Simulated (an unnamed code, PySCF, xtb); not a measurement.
Pair of molecules: C2H4 (SMILES C=C) (first 6 atoms) with H4OSi (SMILES O[SiH3]); geometry from B3LYP-D3(BJ)/def2-TZVP.
(charge 0, multiplicity 1):
```xyz
12

C     -0.35516    -0.46886    -0.01820
C      0.46626     0.57046     0.00286
H     -1.16453    -0.53941    -0.73512
H     -0.24692    -1.28368     0.68632
H      1.27205     0.63552     0.72348
H      0.36671     1.39421    -0.69385
O      0.69435    -0.96154     3.16586
Si    -0.31911     0.23148     3.70735
H      1.56616    -1.02987     3.56173
H     -0.42006     0.20039     5.18869
H     -1.63633    -0.04232     3.10533
H      0.15430     1.57815     3.30770
```

Monomers are frozen at their geometry in the pair; levels with a basis set take the counterpoise correction. Rows marked so take none.

Cores are frozen in the correlated methods. CBS: X⁻³ extrapolation of the correlation energy, Hartree–Fock from the larger set. Rows in 6-31G* carry no dispersion term and start afresh at each structure (6-31G* with six Cartesian d functions).

Run with the unnamed code; PySCF for 6-31G* rows, the dispersion terms; xtb for the GFN methods.

```json
[
 {"level": "GFN2-xTB", "interaction energy (kcal/mol)": "-1.12"},
 {"level": "BP86/6-31G* (no counterpoise)", "interaction energy (kcal/mol)": "-0.22"},
 {"level": "B97M-V/def2-TZVPPD", "interaction energy (kcal/mol)": "-1.76"},
 {"level": "B3LYP/def2-TZVPPD", "interaction energy (kcal/mol)": "0.44"},
 {"level": "PBE0-D4/def2-TZVPPD", "interaction energy (kcal/mol)": "-1.94"},
 {"level": "BHLYP-D3(BJ)/def2-TZVPPD", "interaction energy (kcal/mol)": "-2.04"},
 {"level": "CAM-B3LYP-D3(BJ)/def2-TZVPPD", "interaction energy (kcal/mol)": "-1.88"},
 {"level": "MP2/aug-cc-pV(T+d)Z", "interaction energy (kcal/mol)": "?"},
 {"level": "MP2/CBS(aug-cc-pV(D+d)Z, aug-cc-pV(T+d)Z) + ΔCCSD(T)/aug-cc-pV(D+d)Z", "interaction energy (kcal/mol)": "-1.75"}
]
```

Q: What belongs in the gaps?

A: 
- MP2/aug-cc-pV(T+d)Z, interaction energy (kcal/mol): -1.65
